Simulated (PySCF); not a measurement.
A geometry optimisation, step by step.

Au(CO)Ph, C7H5AuO (singlet state).
Bonds: Au1–C2, Au1–C4, C2–O3, C4–C5, C4–C9, C5–C6, C6–C7, C7–C8, C8–C9. Hydrogens: H10 on C5; H11 on C6; H12 on C7; H13 on C8; H14 on C9.

Method: PySCF, PBE0-D3(BJ)/def2-SVP geometry optimisation, gas phase, def2 core potentials past Kr; density fitting, grid level 1; the optimiser is geomeTRIC in internal coordinates, started from a GFN2-xTB structure with every atom displaced at random (about 0.03 Å). The frame can shift and turn from step to step; on so coarse a grid that alone can change the energy by a few meV, and forces under 0.02 eV/Å are noise.

Step 0: E = -13062.1591 eV, largest atomic force 8.572 eV/Å
```
atom  x, y, z in Å  |  force x, y, z in eV/Å
Au1     0.042    0.387    2.555    0.076   0.932  -1.625
C2     -0.153    0.147    4.409    0.003  -0.621   0.350
O3     -0.341   -0.634    5.201   -0.204  -0.207   1.435
C4      0.112    0.185    0.528   -8.243  -0.831   2.198
C5     -1.163   -0.038   -0.235    1.253   0.705   2.604
C6     -1.152   -0.144   -1.588    0.485  -0.382  -0.126
C7      0.087   -0.122   -2.270    0.403   0.467   1.298
C8      1.280    0.081   -1.581   -6.415  -0.393   3.752
C9      1.200    0.220   -0.130    4.475  -0.191  -6.414
H10    -2.118   -0.066    0.334    0.530  -0.025  -0.381
H11    -2.096   -0.311   -2.088   -0.238  -0.002  -0.483
H12     0.092   -0.224   -3.326    0.076  -0.144  -1.290
H13     2.095    0.127   -2.116    5.122   0.277  -2.657
H14     2.095    0.348    0.351    2.677   0.416   1.339
```

Step 1: E = -13063.3322 eV, largest atomic force 1.874 eV/Å
```
atom  x, y, z in Å  |  force x, y, z in eV/Å
Au1    -0.019    0.381    2.545    0.253   0.112  -0.211
C2     -0.242    0.086    4.483   -0.194  -0.741  -0.030
O3     -0.455   -0.594    5.368    0.130   0.568   0.003
C4      0.104    0.174    0.508   -1.480   0.046   1.149
C5     -1.133   -0.028   -0.181    1.194   0.184   0.573
C6     -1.131   -0.166   -1.549   -0.441  -0.163  -1.148
C7      0.053   -0.108   -2.316   -0.871  -0.011   0.928
C8      1.219    0.084   -1.612    1.170   0.149   0.226
C9      1.281    0.222   -0.200    0.310  -0.121  -1.576
H10    -2.063   -0.063    0.389   -0.061  -0.042  -0.122
H11    -2.087   -0.326   -2.057   -0.035   0.011  -0.062
H12     0.041   -0.207   -3.407   -0.007  -0.004   0.168
H13     2.145    0.132   -2.185    0.260   0.023   0.032
H14     2.267    0.367    0.258   -0.227  -0.011   0.069
```

Step 2: E = -13063.1735 eV, largest atomic force 3.149 eV/Å
```
atom  x, y, z in Å  |  force x, y, z in eV/Å
Au1    -0.025    0.349    2.530   -0.080  -0.163   0.217
C2     -0.140    0.075    4.503   -0.060  -0.460  -0.127
O3     -0.283   -0.494    5.476    0.085   0.479  -0.273
C4     -0.015    0.149    0.506    0.674   0.189  -0.484
C5     -1.182   -0.034   -0.237   -1.160  -0.134   0.378
C6     -1.200   -0.168   -1.620    1.615   0.283   0.550
C7      0.069   -0.089   -2.214   -0.583  -0.391  -3.070
C8      1.304    0.082   -1.613   -0.829   0.000   0.893
C9      1.187    0.195   -0.232    1.831   0.276   1.227
H10    -2.130   -0.077    0.293   -0.308  -0.012   0.173
H11    -2.120   -0.309   -2.203    0.300   0.035   0.144
H12     0.083   -0.184   -3.309   -0.057  -0.015  -0.059
H13     2.288    0.126   -2.147   -1.005  -0.050   0.385
H14     2.145    0.335    0.309   -0.425  -0.037   0.046
```

Step 3: E = -13063.5035 eV, largest atomic force 0.472 eV/Å
```
atom  x, y, z in Å  |  force x, y, z in eV/Å
Au1    -0.019    0.328    2.540   -0.158  -0.067   0.232
C2     -0.131    0.076    4.500    0.007  -0.333  -0.163
O3     -0.265   -0.459    5.490    0.026   0.295   0.010
C4     -0.010    0.148    0.526    0.112   0.086  -0.379
C5     -1.176   -0.037   -0.236   -0.316  -0.014   0.186
C6     -1.148   -0.155   -1.624    0.104  -0.020  -0.135
C7      0.066   -0.100   -2.312   -0.099   0.005   0.096
C8      1.239    0.077   -1.583    0.338   0.018  -0.119
C9      1.194    0.197   -0.193    0.462   0.043   0.089
H10    -2.142   -0.089    0.272   -0.065   0.001  -0.019
H11    -2.077   -0.294   -2.184   -0.012   0.003   0.075
H12     0.089   -0.195   -3.403    0.023   0.011   0.084
H13     2.216    0.125   -2.092   -0.306  -0.020   0.108
H14     2.144    0.333    0.341   -0.115  -0.009  -0.065
```

Step 4: E = -13063.5232 eV, largest atomic force 0.424 eV/Å
```
atom  x, y, z in Å  |  force x, y, z in eV/Å
Au1    -0.040    0.288    2.519    0.116  -0.001   0.147
C2     -0.187    0.059    4.470   -0.089  -0.241  -0.155
O3     -0.341   -0.416    5.486    0.051   0.185   0.128
C4      0.037    0.142    0.499   -0.185   0.071   0.370
C5     -1.169   -0.043   -0.209    0.397   0.028  -0.146
C6     -1.147   -0.157   -1.597   -0.121  -0.025  -0.049
C7      0.060   -0.093   -2.292    0.011   0.005  -0.034
C8      1.254    0.085   -1.598    0.145   0.010  -0.017
C9      1.251    0.201   -0.208   -0.294  -0.034  -0.155
H10    -2.126   -0.099    0.319    0.084   0.014  -0.024
H11    -2.083   -0.299   -2.143   -0.017  -0.004  -0.038
H12     0.065   -0.185   -3.381    0.016   0.000  -0.019
H13     2.205    0.135   -2.139   -0.057  -0.009  -0.022
H14     2.201    0.338    0.318   -0.057   0.001   0.015
```

Step 5: E = -13063.5529 eV, largest atomic force 0.276 eV/Å
```
atom  x, y, z in Å  |  force x, y, z in eV/Å
Au1    -0.048    0.243    2.535    0.033  -0.028   0.002
C2     -0.166    0.047    4.489   -0.056  -0.185  -0.131
O3     -0.294   -0.351    5.540    0.041   0.154   0.100
C4      0.012    0.125    0.506    0.082   0.070   0.144
C5     -1.172   -0.050   -0.231    0.046  -0.010  -0.110
C6     -1.146   -0.153   -1.623   -0.046   0.008   0.067
C7      0.066   -0.083   -2.306    0.056   0.002   0.012
C8      1.251    0.088   -1.591    0.077   0.007  -0.045
C9      1.230    0.190   -0.201   -0.276  -0.022   0.001
H10    -2.138   -0.110    0.279    0.023   0.006   0.012
H11    -2.079   -0.287   -2.176   -0.009  -0.003  -0.010
H12     0.087   -0.164   -3.395    0.010   0.000  -0.022
H13     2.205    0.141   -2.122    0.002   0.001  -0.016
H14     2.171    0.322    0.338    0.015   0.002  -0.003
```

Step 6: E = -13063.5748 eV, largest atomic force 0.429 eV/Å
```
atom  x, y, z in Å  |  force x, y, z in eV/Å
Au1    -0.071    0.116    2.547   -0.039  -0.029  -0.094
C2     -0.124    0.022    4.503   -0.013  -0.052  -0.027
O3     -0.183   -0.151    5.619    0.007   0.055   0.067
C4     -0.040    0.066    0.515    0.367   0.032  -0.219
C5     -1.201   -0.083   -0.256   -0.014  -0.004  -0.246
C6     -1.133   -0.140   -1.653   -0.276  -0.009   0.037
C7      0.082   -0.052   -2.324    0.136   0.009   0.123
C8      1.256    0.097   -1.581   -0.290  -0.026  -0.033
C9      1.183    0.153   -0.193   -0.003   0.028   0.384
H10    -2.181   -0.154    0.222   -0.009  -0.009   0.008
H11    -2.059   -0.254   -2.224   -0.014  -0.008  -0.020
H12     0.125   -0.099   -3.415   -0.049  -0.003   0.000
H13     2.218    0.166   -2.090    0.088   0.012   0.016
H14     2.109    0.270    0.373    0.108   0.004   0.004
```

Step 7: E = -13063.5587 eV, largest atomic force 1.910 eV/Å
```
atom  x, y, z in Å  |  force x, y, z in eV/Å
Au1    -0.087    0.008    2.546   -0.080  -0.012  -0.063
C2     -0.136    0.002    4.502   -0.017   0.059   1.909
O3     -0.161    0.017    5.648    0.032  -0.042  -1.883
C4     -0.031    0.016    0.516    0.392  -0.004  -0.367
C5     -1.181   -0.115   -0.281   -0.533  -0.025   0.037
C6     -1.157   -0.137   -1.681    0.353   0.052   0.404
C7      0.073   -0.024   -2.321    0.103   0.003  -0.062
C8      1.241    0.108   -1.564   -0.031  -0.005  -0.145
C9      1.202    0.129   -0.173   -0.451  -0.029   0.134
H10    -2.157   -0.201    0.202   -0.044  -0.017   0.070
H11    -2.085   -0.237   -2.251    0.050  -0.001   0.043
H12     0.132   -0.040   -3.413    0.014   0.005   0.011
H13     2.198    0.195   -2.078    0.142   0.017  -0.045
H14     2.130    0.235    0.392    0.072   0.000  -0.043
```

Step 8: E = -13063.5892 eV, largest atomic force 0.283 eV/Å
```
atom  x, y, z in Å  |  force x, y, z in eV/Å
Au1    -0.082    0.049    2.543   -0.021  -0.011  -0.086
C2     -0.141    0.012    4.500   -0.011  -0.017   0.147
O3     -0.187   -0.048    5.630    0.009   0.023  -0.099
C4     -0.027    0.031    0.512    0.244   0.015  -0.141
C5     -1.190   -0.105   -0.264   -0.138  -0.007  -0.070
C6     -1.144   -0.136   -1.661   -0.002   0.009   0.125
C7      0.077   -0.032   -2.321    0.088   0.006   0.022
C8      1.250    0.105   -1.576   -0.115  -0.010  -0.053
C9      1.199    0.136   -0.185   -0.170  -0.005   0.160
H10    -2.165   -0.186    0.223   -0.012  -0.009   0.021
H11    -2.071   -0.242   -2.231    0.010  -0.002  -0.001
H12     0.121   -0.057   -3.412   -0.013   0.000  -0.003
H13     2.210    0.187   -2.089    0.081   0.009  -0.012
H14     2.130    0.244    0.376    0.051  -0.001  -0.009
```

Step 9: E = -13063.5915 eV, largest atomic force 0.123 eV/Å
```
atom  x, y, z in Å  |  force x, y, z in eV/Å
Au1    -0.082    0.036    2.540   -0.003  -0.005  -0.041
C2     -0.149    0.014    4.499   -0.011  -0.015   0.079
O3     -0.196   -0.028    5.629    0.008   0.016  -0.057
C4     -0.021    0.020    0.509    0.112   0.008  -0.050
C5     -1.189   -0.112   -0.262   -0.027   0.001  -0.045
C6     -1.143   -0.135   -1.656   -0.030  -0.001   0.043
C7      0.077   -0.026   -2.320    0.045   0.004   0.016
C8      1.252    0.107   -1.579   -0.071  -0.005  -0.017
C9      1.201    0.130   -0.186   -0.072  -0.001   0.080
H10    -2.162   -0.198    0.230   -0.001  -0.005   0.004
H11    -2.070   -0.238   -2.227    0.003  -0.001  -0.006
H12     0.116   -0.044   -3.412   -0.010   0.000  -0.001
H13     2.212    0.193   -2.092    0.037   0.005  -0.003
H14     2.136    0.235    0.371    0.020  -0.001  -0.002
```

Step 10: E = -13063.5923 eV, largest atomic force 0.070 eV/Å
```
atom  x, y, z in Å  |  force x, y, z in eV/Å
Au1    -0.085    0.011    2.537    0.002   0.000  -0.002
C2     -0.152    0.015    4.498    0.000   0.001  -0.061
O3     -0.194    0.015    5.628   -0.001   0.001   0.070
C4     -0.017    0.003    0.508    0.003  -0.002  -0.005
C5     -1.189   -0.123   -0.262    0.005   0.002   0.003
C6     -1.145   -0.132   -1.656   -0.006  -0.001  -0.003
C7      0.076   -0.015   -2.319    0.002   0.000  -0.003
C8      1.250    0.111   -1.579    0.000   0.001  -0.006
C9      1.203    0.120   -0.185    0.000   0.002   0.009
H10    -2.160   -0.216    0.232    0.000  -0.002  -0.001
H11    -2.071   -0.231   -2.228    0.000  -0.001  -0.001
H12     0.112   -0.022   -3.411   -0.001   0.000   0.000
H13     2.212    0.204   -2.090   -0.001   0.001   0.001
H14     2.139    0.220    0.370   -0.003   0.000   0.000
```

Step 11: E = -13063.5924 eV, largest atomic force under 0.02 eV/Å
```
atom  x, y, z in Å  |  force x, y, z in eV/Å
Au1    -0.084    0.009    2.537    0.002   0.000  -0.002
C2     -0.152    0.016    4.499   -0.001   0.001   0.012
O3     -0.192    0.020    5.629    0.002   0.000  -0.013
C4     -0.017    0.001    0.508   -0.005  -0.002   0.005
C5     -1.189   -0.125   -0.262    0.006   0.001   0.003
C6     -1.145   -0.133   -1.656   -0.002  -0.001  -0.003
C7      0.075   -0.014   -2.319   -0.001   0.000   0.000
C8      1.250    0.112   -1.579    0.000   0.001   0.003
C9      1.203    0.119   -0.185    0.003   0.001  -0.005
H10    -2.159   -0.219    0.232    0.001  -0.001  -0.001
H11    -2.071   -0.231   -2.228    0.000  -0.001   0.000
H12     0.111   -0.020   -3.412    0.000   0.000   0.000
H13     2.212    0.205   -2.091   -0.002   0.001   0.001
H14     2.140    0.219    0.369   -0.002   0.000   0.000
```

Question: Summarise the path.

Answer: The energy falls by 33.05 kcal/mol from step 0 to step 11; nine tenths of that is first reached at step 3. It rises by more than 0.2 meV at steps 2 and 7. The largest force goes from 8.572 to under 0.02 eV/Å. Among the bonds C4–C9 changes most, from 1.272 to 1.407 Å; the atoms move by 0.275 Å rms after alignment.

Question: Follow the three bonds and two angles with the largest change from start to end.

Answer: 
| step | E above end (kcal/mol) | largest force (eV/Å) | C4–C9 (Å) | C8–H13 (Å) | C4–C5 (Å) | Au1–C2–O3 (°) | C2–Au1–C4 (°) |
| --- | --- | --- | --- | --- | --- | --- | --- |
| 0 | 33.05 | 8.572 | 1.272 | 0.977 | 1.503 | 143.0 | 166.4 |
| 1 | 6.00 | 1.874 | 1.374 | 1.090 | 1.431 | 151.1 | 165.3 |
| 2 | 9.66 | 3.149 | 1.411 | 1.120 | 1.395 | 157.4 | 166.1 |
| 3 | 2.05 | 0.472 | 1.403 | 1.103 | 1.405 | 158.7 | 167.2 |
| 4 | 1.60 | 0.424 | 1.406 | 1.095 | 1.410 | 161.4 | 169.0 |
| 5 | 0.91 | 0.276 | 1.410 | 1.093 | 1.406 | 164.8 | 170.7 |
| 6 | 0.41 | 0.429 | 1.416 | 1.091 | 1.402 | 173.8 | 175.8 |
| 7 | 0.78 | 1.910 | 1.417 | 1.090 | 1.405 | 179.1 | 179.8 |
| 8 | 0.07 | 0.283 | 1.413 | 1.091 | 1.405 | 177.9 | 178.4 |
| 9 | 0.02 | 0.123 | 1.410 | 1.092 | 1.406 | 178.4 | 178.9 |
| 10 | 0.00 | 0.070 | 1.408 | 1.093 | 1.407 | 179.8 | 179.9 |
| 11 | 0.00 | under 0.02 | 1.407 | 1.093 | 1.408 | 179.9 | 179.9 |

The cost below is that of the whole optimisation. On an Arm Neoverse V1 with one thread, shared host with 32 logical CPUs at a one-minute load of 32, this took 3.7 min wall and 0.71 GiB of memory at its peak.
